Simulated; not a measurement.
Reactions of `C[SiH](C)I`.

Calculated with an electronic-structure code (gas phase, PBE0-D4/def2-TZVP geometries, no zero-point term in ΔE). CCSD(T)/CBS adds triple-zeta CCSD(T) − MP2 to the extrapolated MP2 energy (def2 sets, frozen cores). This one scheme is used for every species. Elements past krypton have def2 core potentials. For Ga, I outer-core shells are correlated without core-valence functions, which leaves a few kJ/mol of doubt a bond. Scalar relativity is left out up to krypton. Each species was taken in one conformer, which may not be the lowest.

Q: Order these by ΔE at CCSD(T)/CBS, lowest first. (Estimate.)
A. `C[SiH](C)I` + `BO` → `BO[SiH](C)C` + HI
B. `C[SiH](C)I` + `[NH2][GaH2]` → `C[SiH](C)[NH][GaH2]` + HI
C. `C[SiH](C)I` + `CCl` → `C[SiH](C)CCl` + HI

A: A (+5.4 kJ/mol), B (+38.0 kJ/mol), C (+102.7 kJ/mol).

Largest T1 diagnostic: 0.014, for `[NH2][GaH2]`.

Wall times of runs on species here: PBE0-D4/def2-TZVP vibrational analysis (6 runs), 3.6 s to 4.5 min each. They ran on 2 to 4 threads of various AMD EPYC and Arm Neoverse processors (where recorded), plus one NVIDIA H100 GPU for one of the runs. Some shared hosts and GPUs; development build.
